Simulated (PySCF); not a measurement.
Job file and geometry (Å, from GFN2-xTB) of an NMR shielding run on SMILES [BH3-][P@@+](C)(N)CCC, C4H15BNP, GIAO PBE0/pcSseg-1 NMR shielding, non-relativistic, gas phase (PySCF 2.14.0, density-fitted response routines); density fitting, a coarse starting grid and PySCF grid level 2 are the driver's defaults:

```
$ OMP_NUM_THREADS=1 python probes_run.py task.json out

{"job": {"kind": "nmr", "xc": "PBE0", "basis": "pcSseg-1"}, "charge": 0, "multiplicity": 1}
B     -1.424947    -0.764468    -1.778304
P     -1.062207    -0.009904    -0.042078
C     -2.106097     1.392490     0.509362
N     -1.329737    -1.077792     1.258885
C      0.629393     0.592437     0.376537
C      1.700690    -0.411307    -0.037830
C      3.103358     0.138761     0.190611
H     -2.594540    -1.011505    -1.730272
H     -1.145066     0.049058    -2.596477
H     -0.747155    -1.747940    -1.827994
H     -1.921087     1.615720     1.557918
H     -1.889413     2.263148    -0.105098
H     -3.151830     1.124183     0.369836
H     -0.743851    -1.901137     1.147546
H     -2.294468    -1.398695     1.234493
H      0.780018     1.532088    -0.162007
H      0.675326     0.792253     1.450190
H      1.579071    -1.334183     0.534759
H      1.568077    -0.655460    -1.093914
H      3.254334     0.377173     1.241581
H      3.853011    -0.590323    -0.107165
H      3.256708     1.044789    -0.391427
```

Problem. What does the program print?

Solution. 
```
coarse grid: 17416 points
cycle   1  E = -581.8155021412  dE =  5.052e-01  |g| = 5.871e-01  |ddm| = 3.910e+00
cycle   2  E = -581.8195089073  dE = -4.007e-03  |g| = 5.981e-01  |ddm| = 1.219e+00
cycle   3  E = -581.9117431114  dE = -9.223e-02  |g| = 6.036e-02  |ddm| = 5.815e-01
cycle   4  E = -581.9124911736  dE = -7.481e-04  |g| = 2.551e-02  |ddm| = 8.493e-02
cycle   5  E = -581.9126531030  dE = -1.619e-04  |g| = 5.827e-03  |ddm| = 2.885e-02
cycle   6  E = -581.9126599988  dE = -6.896e-06  |g| = 1.701e-03  |ddm| = 7.113e-03
final grid: 159544 points
cycle   7  E = -581.9512033567  dE = -5.405e-05  |g| = 1.048e-02  |ddm| = 3.580e-02
cycle   8  E = -581.9511957306  dE =  7.626e-06  |g| = 1.203e-02  |ddm| = 1.747e-02
cycle   9  E = -581.9512309530  dE = -3.522e-05  |g| = 7.730e-04  |ddm| = 9.509e-03
cycle  10  E = -581.9512311131  dE = -1.601e-07  |g| = 2.158e-04  |ddm| = 1.047e-03
cycle  11  E = -581.9512311238  dE = -1.071e-08  |g| = 7.405e-05  |ddm| = 2.571e-04
cycle  12  E = -581.9512311250  dE = -1.243e-09  |g| = 1.634e-05  |ddm| = 8.666e-05
cycle  13  E = -581.9512311251  dE = -6.526e-11  |g| = 3.417e-06  |ddm| = 1.853e-05
converged SCF energy = -581.9512311251

GIAO shielding tensors (ppm)
atom      isotropic    diamagn.    paramagn.     s11        s22        s33       span
  0 B      147.158     191.631     -44.473    138.544    145.379    157.551     19.007
  1 P      262.559     968.657    -706.097    186.212    270.620    330.846    144.635
  2 C      167.492     255.248     -87.756    152.975    159.490    190.012     37.037
  3 N      222.877     322.052     -99.175    196.563    232.638    239.430     42.867
  4 C      147.901     259.671    -111.770    134.526    138.877    170.299     35.774
  5 C      166.225     249.625     -83.400    158.693    168.057    171.927     13.234
  6 C      168.352     245.104     -76.753    155.672    161.238    188.145     32.473
  7 H       31.053      30.575       0.478     27.934     29.671     35.553      7.619
  8 H       31.178      30.636       0.542     27.965     29.282     36.287      8.322
  9 H       30.899      31.120      -0.221     27.693     30.277     34.726      7.033
 10 H       30.270      31.552      -1.283     26.119     28.217     36.473     10.354
 11 H       30.477      31.517      -1.040     26.432     27.990     37.009     10.577
 12 H       30.266      30.263       0.002     25.917     27.913     36.968     11.051
 13 H       30.672      34.405      -3.733     23.214     28.811     39.991     16.777
 14 H       30.894      31.926      -1.033     23.998     27.481     41.201     17.203
 15 H       30.362      35.832      -5.470     25.773     30.873     34.440      8.667
 16 H       30.013      35.351      -5.338     25.848     30.413     33.777      7.929
 17 H       30.504      33.816      -3.312     24.541     32.057     34.914     10.373
 18 H       29.850      33.109      -3.260     23.335     31.353     34.860     11.525
 19 H       30.716      29.033       1.684     26.308     28.936     36.905     10.596
 20 H       30.258      27.427       2.831     25.329     27.411     38.035     12.706
 21 H       30.754      29.156       1.598     26.419     28.983     36.860     10.441
```

Size and cost of the density-fitted run: 201 basis functions, 33 s wall time on 1 thread of an Arm Neoverse V1, shared host; peak memory 0.9 GiB.
